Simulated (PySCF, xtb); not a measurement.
Si(All)(F)(H)2 (C3H7FSi), SMILES C=CC[SiH2]F.

GFN2-xTB in xtb 6.7.1 at its own geometry gives an orbital gap of 4.91 eV and a dipole moment of 1.43 D.

The structure is a stationary point at B3LYP-D3(BJ)/def2-SVP. One conformer was computed; it need not be the lowest.

Q: What does HF/def2-TZVP (PySCF) give? (Estimate from the structure and the level; the computed values follow.)

A: gap 13.10 eV (levels -9.79 and 3.31 eV), dipole 1.64 D.
